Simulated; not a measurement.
Consider the ligand exchange at the Si–O bond: `CO[SiH]1C=N1` + NH₃ → `N[SiH]1C=N1` + CH₃OH.

Computed with an electronic-structure code on PBE0-D4/def2-TZVP structures; ΔE is electronic, products minus reactants. CBS: MP2 limit from def2 TZ/QZ plus the TZ coupled-cluster correction, frozen cores. This one scheme is used for every species. DFT in def2-TZVPP. B3LYP here is the variant with VWN-RPA as its local correlation; programs differ in this. Each species was taken in one conformer, which may not be the lowest.

```tsv
level	ΔE (kJ/mol)	difference from CCSD(T)/CBS
PBE-D4	33.3	-2.2
PBE0-D4	32.1	-3.4
B3LYP-D4	36.9	1.4
ωB97M-V	34.9	-0.6
B3LYP	34.9	-0.6
HF/def2-TZVPP	35.2	-0.3
CCSD(T)/def2-TZVPP	37.0	1.5
MP2/def2-QZVPP	36.1	0.6
SCS-MP2/def2-QZVPP	36.3	0.8
CCSD/CBS(def2)	34.6	-0.9
CCSD(T)/CBS	35.5	0
```

Largest T1 diagnostic among the species: 0.013.

CCSD(T)/CBS has its own doubt, a few kJ/mol and more with outer-core shells, so smaller differences from it don't rank the levels.

Wall times of runs on species here: CCSD(T)/def2-QZVPP single point (2 runs), 10 to 87 s each. They ran on 2 threads of AMD EPYC 7R13 (where recorded). Some shared hosts; development build.
